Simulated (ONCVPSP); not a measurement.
Li: ONCV pseudisation with revPBE, scalar-relativistic reference atom.

ONCVPSP 4.0.1 input, shortened (lines: element, Z, core and valence counts, functional; n l f; lmax; l rc ep ncon nbas qcut; lloc lpopt rc5 dvloc0; l nproj debl; icmod fcfact rcfact), revPBE, scalar-relativistic:

```
  Li 3.00    1    1  -102130      upf
    1    0    2.00
    2    0    1.00
    2
    0    3.50    0.00    4    8    1.50
    1    2.65    0.20    4    9    2.70
    2    3.30    0.03    5    8    2.70
    4    5    2.45    3.00
    0    2    3.80
    1    3    3.60
    2    3    3.20
    3    5.75    1.35
```

In the p channel the program set the typed energies aside and used 0.050, 3.650, 7.250 Ha.

All-electron outer shells of the reference configuration (revPBE, scalar-relativistic, ld1.x):

```json
{"shell": "1s", "level (eV)": "-51.95", "outermost node (bohr)": "–", "outermost maximum (bohr)": "0.36"}
{"shell": "2s", "level (eV)": "-2.88", "outermost node (bohr)": "0.83", "outermost maximum (bohr)": "3.16"}
```

Question: Does the generator finish with these settings?

Answer: Yes, a potential is produced and its reference levels are reproduced.

Question: Estimate the cutoffs (Ha) at which the residual kinetic energy of the hardest occupied pseudo-wave falls to 1 and 0.1 mHa per electron.

Answer: 1.2 Ha and 9.3 Ha. The cutoffs count occupied waves only; projector 2 of the p channel, the hardest unoccupied one, needs 61 Ha at the loose tolerance.

Question: What does a ghost test show?

Answer: Ghosts flagged at negative energy: p at -7042.5 eV; GHOST(+) flagged for s at 96.1 eV, p at 103.4 eV, p at 513.9 eV. A true bound ghost makes a file unfit for plane-wave use.

Question: Tests: 2s0.5; 2s0 2p1. Which has the largest error in its energy relative to the reference configuration, and how large is it?

Answer: 2s0 2p1, with -18 meV (all-electron minus pseudo) on +1.79 eV.

The ONCVPSP run behind this took 4.8 s on one thread (processor not recorded).
